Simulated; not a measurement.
The gradient vanishes at this geometry of C2H6Al2 (point group C2v).

```xyz
10

C      0.0872    -1.2857    -0.6861
C      0.0065    -0.0959    -0.0511
Al     1.6992     0.8317     0.2254
Al    -1.7872     0.4663     0.4673
H     -0.7833    -1.9091    -0.9053
H      1.0293    -1.7192    -1.0309
H      1.7710     2.2361     0.9536
H      3.0229     0.1355    -0.3047
H     -2.9984    -0.4957     0.1132
H     -2.0470     1.8359     1.2186
```
Charge 0, spin multiplicity 1.

Minimum or saddle, according to B3LYP (VWN5)/def2-TZVP, restricted?

Minimum. Harmonic wavenumbers (cm⁻¹): 97, 139, 139, 222, 225, 425, 480, 502, 581, 632, 662, 776, 799, 811, 1056, 1159, 1444, 1596, 1900, 1908, 1918, 1926, 3029, 3083. The multiplicity was held at 1; other spin states were not compared, and one may lie lower.
